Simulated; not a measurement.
Reactions of `C=CC(=O)OCCCC`.

Calculated with an electronic-structure code (gas phase, PBE0-D4/def2-TZVP geometries, no zero-point term in ΔE). CCSD(T)/CBS is the MP2 limit (def2-TZVPP, def2-QZVPP) plus CCSD(T) − MP2 in def2-TZVPP, frozen cores. This one scheme is used for every species. DFT in def2-TZVPP. B3LYP here is the variant with VWN-RPA as its local correlation; programs differ in this. def2 core potentials past Kr. For Ge, Sn, Te outer-core shells are correlated without core-valence functions, which leaves a few kJ/mol of doubt a bond. Scalar relativity is left out up to krypton. Each species was taken in one conformer, which may not be the lowest.

```tsv
reaction	PBE-D4 (kJ/mol)	B2PLYP (kJ/mol)	HF/CBS(def2) (kJ/mol)	B3LYP-D4 (kJ/mol)	CCSD(T)/CBS(def2) (kJ/mol)
`C=CC(=O)OCCCC` + `[SH][SnH3]` → `CC[S][SnH3]` + `C=CC(=O)OCC`	5	9	15	7	9
`C=CC(=O)OCCCC` + `C#CCO` → `C#CCOC(=O)C=C` + `CCCCO`	9	6	4	9	8
`C=CC(=O)OCCCC` + CH₃OH → `C=CC(=O)OC` + `CCCCO`	-2	-5	-9	-1	-1
`C=CC(=O)OCCCC` + H₂ → `C=CC(=O)OC` + `CCC`	-49	-60	-79	-53	-48
`C=CC(=O)OCCCC` + H₂Te → `CCC[TeH]` + `C=CC(=O)OC`	5	3	7	5	2
`C=CC(=O)OCCCC` → `C=CCCC(=O)OCC`	-2	-3	-7	-2	-3
`C=CC(=O)OCCCC` → `CC(=O)CC(=O)C(C)C`	-37	-29	-25	-30	-31
`C=CC(=O)OCCCC` + `[CH3][GeH]([OH])[F]` → `CC[O][GeH]([CH3])[F]` + `C=CC(=O)OCC`	36	34	26	33	41
`C=CC(=O)OCCCC` + H₂O → `CCCCO` + `C=CC(=O)O`	12	10	0	15	19
`C=CC(=O)OCCCC` + H₂S → `CCCCS` + `C=CC(=O)O`	-24	-23	-22	-18	-22
```

Largest T1 diagnostic: 0.015, for `C=CC(=O)O`.

Wall-clock times of runs on species here (2 to 21 atoms): PBE0-D4/def2-TZVPP single point (21 runs), 0.05 to 4.8 s each on 2 to 5 threads, plus one NVIDIA H100 GPU for 6 of the runs; PBE0-D4/def2-TZVP vibrational analysis (13 runs), 0.15 s to 4.7 min each on 2 to 4 threads. They ran on various AMD EPYC and Arm Neoverse processors (where recorded). Some hosts and some GPUs were shared, so the times are rough. The program was a development build.
